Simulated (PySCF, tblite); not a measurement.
Isomers of C2H8F3NSi2, one GFN2-xTB conformer each. Single-point energies are computed at PBE0/pcSseg-1 (PySCF, gas phase, no added dispersion term), electronic only.

```
                SMILES  GFN2-xTB relative energy (kJ/mol)
N[SiH2][SiH2]C(F)(F)CF                              118.8
C[SiH2]N[SiH2]C(F)(F)F                                0.0
```

Conformers: `[NH2:1][SiH2:2][SiH2:3][C:4]([F:5])([F:6])[CH2:7][F:8]` with H–N1–Si2–Si3 -52° and 169°, N1–Si2–Si3–C4 167°, Si2–Si3–C4–F5 -47°, Si3–C4–C7–F8 -22°; `[CH3:1][SiH2:2][NH:3][SiH2:4][C:5]([F:6])([F:7])[F:8]` with C1–Si2–N3–Si4 -173°, Si2–N3–Si4–C5 8°.

Q: What does PBE0/pcSseg-1 give for the same structures?

A: 
| SMILES | PBE0/pcSseg-1 E (Eh) | PBE0/pcSseg-1 (kJ/mol) | GFN2-xTB (kJ/mol) | point group |
| --- | --- | --- | --- | --- |
| C[SiH2]N[SiH2]C(F)(F)F | -1013.60313 | 0.0 | 0.0 | C1 |
| N[SiH2][SiH2]C(F)(F)CF | -1013.54885 | 142.5 | 118.8 | C1 |

Both levels put the same isomer lowest. As drawn, the higher has an Si–Si bond, which the lower lacks.

Q: Which frontier levels, dipoles and rotational constants go with these structures?

A: 
```
                SMILES  HOMO (eV, PBE0/pcSseg-1)  LUMO (eV)  dipole (D)       A, B, C (MHz)
C[SiH2]N[SiH2]C(F)(F)F                     -7.67       0.05        3.55  2655, 774.9, 685.8
N[SiH2][SiH2]C(F)(F)CF                     -7.44      -0.48        1.40  2197, 804.7, 723.3
```

Q: What happens when harmonic zero-point energies from GFN2-xTB frequencies are added?

A: 
```tsv
SMILES	ZPE (kJ/mol)	electronic (kJ/mol)	with ZPE (kJ/mol)
C[SiH2]N[SiH2]C(F)(F)F	258.2	0.0	0.0
N[SiH2][SiH2]C(F)(F)CF	258.6	142.5	142.9
```

The zero-point energies span 0.4 kJ/mol. The order is unchanged.

Wall time of the runs with 16 atoms in the input: PBE0/pcSseg-1 NMR shielding in PySCF (2 runs), 29 to 53 s each. They ran on one thread of Arm Neoverse N1 or Arm Neoverse V2. Each time covers all that its run computed. The hosts were shared, so the times are rough.
